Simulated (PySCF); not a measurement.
Work out the structure from these simulated measurements.

Formula: C7H9P.

- Triplet: lowest triplet excitation (Tamm–Dancoff): 4.10 eV [TDA CAM-B3LYP/def2-SVPD]
- 13C NMR: chemical shifts (computed TMS as zero) by class: 141.9 (1 C), 140.9 (2 C), 131.2 (2 C), 117.9 (1 C), 50.5 (1 C) ppm [GIAO PBE0/pcSseg-1]
- Rotational structure: rotational constants A, B, C: 3.094, 1.313, 1.204 GHz [GFN2-xTB]
- UV, strongest line: among the 8 lowest singlet transitions: S6 at 6.71 eV (185 nm, f = 0.436) [TDDFT CAM-B3LYP/def2-SVPD]
- Dipole: 1.08 D [CAM-B3LYP/def2-SVPD]
- UV, first state: lowest singlet excitation: 5.45 eV (228 nm, f = 0.019) [TDDFT CAM-B3LYP/def2-SVPD]
- NMR, other nuclei: isotropic shieldings of nuclei other than C and H, by class: 436 (1 P) ppm [GIAO PBE0/pcSseg-1]
- Polarisability: 104.1 au [CAM-B3LYP/def2-SVPD]

Gas-phase values; electronic properties from PySCF, density fitting. Levels stand in brackets. Isolated species at its GFN2-xTB geometry (one conformer only). NMR values are class means; diastereotopic atoms form classes of their own.

Task: Give a SMILES that accounts for the data.

Result: Numbering: `[CH2:1]=[CH:2][CH:3]1[CH:4]=[CH:5][PH:6][CH:7]=[CH:8]1`. 7 carbons fall into 5 classes; from least to most shielded: alkene CH carbon [C2] (141.9 ppm), alkene CH carbon [C4/C8] (140.9 ppm, 2 C), alkene CH carbon [C5/C7] (131.2 ppm, 2 C), terminal =CH2 carbon [C1] (117.9 ppm), allylic carbon [C3] (50.5 ppm). The other shieldings belong to: 436 ppm, phosphine phosphorus [P6]. The optimised geometry has point group Cs and is an asymmetric top. Structure: `C=CC1C=CPC=C1`. Computed isomers that give other values at the same levels: `Cc1ccpcc1C` (13C chemical shifts (computed TMS as zero) by class: 165.1 (1 C), 163.7 (1 C), 147.3 (1 C), 142.9 (1 C), 140.8 (1 C), 27.3 (1 C), 25.7 (1 C) ppm); `CCc1ccccp1` (13C chemical shifts (computed TMS as zero) by class: 189.8 (1 C), 166.5 (1 C), 138.3 (1 C), 135.9 (1 C), 134.6 (1 C), 38.8 (1 C), 26.2 (1 C) ppm); `Cc1cccpc1C` (13C chemical shifts (computed TMS as zero) by class: 177.8 (1 C), 163.7 (1 C), 146.8 (1 C), 137.3 (1 C), 136.9 (1 C), 26.7 (1 C), 25.3 (1 C) ppm). The assignments are read from this structure; whether some other isomer fits the data as well wasn't checked.

Conformer computed: `[CH2:1]=[CH:2][CH:3]1[CH:4]=[CH:5][PH:6][CH:7]=[CH:8]1`: C1–C2–C3–C4 -120°.

Wall-clock times with 17 atoms in the input: TDDFT CAM-B3LYP/def2-SVPD, 52 s; PBE0/pcSseg-1 NMR shielding (4 runs), 27 to 87 s each. They ran on one thread of Intel Xeon Platinum 8488C (where recorded). Each time covers all that its run computed. Some hosts were shared with other jobs.
